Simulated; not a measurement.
The gradient vanishes at this geometry of [SiH(SiH3)]+.

```xyz
6

Si    -0.3175     1.3395     0.8814
H      0.2504     2.6403     0.3663
Si    -0.0016    -0.7760    -0.2179
H      0.8390    -0.4794    -1.4111
H     -1.4173    -1.1598    -0.4871
H      0.6470    -1.5646     0.8684
```
Charge +1, spin multiplicity 2.

### Question
Minimum or saddle, according to PBE/def2-TZVP, unrestricted as run?

### Answer
First-order saddle, 142i cm⁻¹. Modes (cm⁻¹): 142i, 331, 358, 415, 585, 746 (the lowest ones). The lowest imaginary mode moves mainly H2, H5, H6. Stepping along it and relaxing lowers the energy by 1.75 kJ/mol: the bonds are kept (that point against this one: another conformation, H–Si–Si–H torsions 51/65/175° against 1/120/122°), and the point group is then C1 (minimum). At the final point <S²> = 0.75.
